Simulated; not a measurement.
Reactions of CH3Cl2ISi, SMILES `ClC[SiH](Cl)I`.

Isolated molecules relaxed with PBE0-D4/def2-TZVP; ΔE leaves out vibrations. CCSD(T)/CBS adds triple-zeta CCSD(T) − MP2 to the extrapolated MP2 energy (def2 sets, frozen cores). This one scheme is used for every species. Triplets are unrestricted, without spin–orbit coupling. def2 core potentials past Kr. For I, Te outer-core shells are correlated without core-valence functions, which leaves a few kJ/mol of doubt a bond. One conformer a species, not always the lowest.

Question: Order these by ΔE at CCSD(T)/CBS, lowest first. (Estimate.)
A. `ClC[SiH](Cl)I` + H–F → `F[SiH](Cl)I` + `CCl`
B. `ClC[SiH](Cl)I` + NH₃ → `NC[SiH](Cl)I` + HCl
C. `ClC[SiH](Cl)I` + `[SiH3][TeH]` → `[SiH3][Te]CCl` + `Cl[SiH2]I`
D. `ClC[SiH](Cl)I` + CH₄ → `C[SiH](Cl)CCl` + HI
E. `ClC[SiH](Cl)I` + CH₃NH₂ → `NC[SiH](Cl)I` + `CCl`
F. `ClC[SiH](Cl)I` → `ClCI` + `[SiH]Cl`
G. `ClC[SiH](Cl)I` → `[CH2]` (triplet) + `Cl[SiH](Cl)I`

Answer: A (-134.4 kJ/mol), E (+1.2 kJ/mol), B (+19.4 kJ/mol), C (+45.5 kJ/mol), D (+83.9 kJ/mol), G (+316.2 kJ/mol), F (+336.8 kJ/mol).

Largest T1 diagnostic: 0.013, for `[SiH]Cl`.

Wall-clock times of runs on species here (2 to 11 atoms): PBE0-D4/def2-TZVP relaxation (18 runs), 0.65 to 37 s each; PBE0-D4/def2-TZVP vibrational analysis (17 runs), 1.2 s to 2.9 min each. They ran on 2 to 4 threads of various AMD EPYC and Arm Neoverse processors (where recorded). Some hosts were shared, so the times are rough. The program was a development build.
